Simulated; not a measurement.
One change: `Cl[SiH2][SiH]1CO1` becomes `C[SiH]1CO1`.

PBE0-D4/def2-TZVP geometries, multiplicity 1. Each molecule was computed in one conformer, which needn't be the lowest.

```json
{"property": "HOMO energy (PBE/def2-TZVPP) / eV", "`Cl[SiH2][SiH]1CO1`": "-6.49"}
{"property": "LUMO energy (PBE/def2-TZVPP) / eV", "`Cl[SiH2][SiH]1CO1`": "-2.19"}
{"property": "size of the dipole moment (PBE/def2-TZVPP) / D", "`Cl[SiH2][SiH]1CO1`": "0.49"}
{"property": "LUMO energy (PBE0/def2-TZVPP) / eV", "`Cl[SiH2][SiH]1CO1`": "-1.38"}
{"property": "HOMO–LUMO gap (PBE/def2-TZVPP) / eV", "`Cl[SiH2][SiH]1CO1`": "4.30"}
{"property": "LUMO energy (B3LYP/def2-TZVPP) / eV", "`Cl[SiH2][SiH]1CO1`": "-1.55"}
```

**Question.** What does the change do to each property? (Estimate.)

**Answer.** The calculation gave: 
```tsv
property	`C[SiH]1CO1`	shift
HOMO energy (PBE/def2-TZVPP) / eV	-6.09	0.40
LUMO energy (PBE/def2-TZVPP) / eV	-0.74	1.45
size of the dipole moment (PBE/def2-TZVPP) / D	2.15	1.66
LUMO energy (PBE0/def2-TZVPP) / eV	0.12	1.50
HOMO–LUMO gap (PBE/def2-TZVPP) / eV	5.36	1.06
LUMO energy (B3LYP/def2-TZVPP) / eV	-0.12	1.43
```

With PBE0 the HOMO rises by 0.35 eV and the LUMO rises by 1.50 eV, so the gap widens by about 1.15 eV. PBE moves the HOMO by 0.40 eV and ωB97M-V by 0.26 eV. Dipoles are sizes alone; their direction can turn.

B3LYP here is the variant with VWN-RPA as its local correlation; programs differ in this.

Positive LUMOs are unbound, so they and the gaps depend on the basis.

Wall-clock times of runs on species here (10 atoms): PBE0-D4/def2-TZVPP single point (2 runs), 3.1 to 3.2 s each on 2 to 4 threads; B97M-V/def2-TZVPP single point, 12 s on 2 threads; PBE0-D4/def2-TZVP relaxation (2 runs), 23 to 37 s each on 2 to 4 threads; PBE0-D4/def2-TZVP vibrational analysis, 2.3 min on 2 threads. The processor was Arm Neoverse V2. The hosts were shared, so the times are rough. The program was a development build.
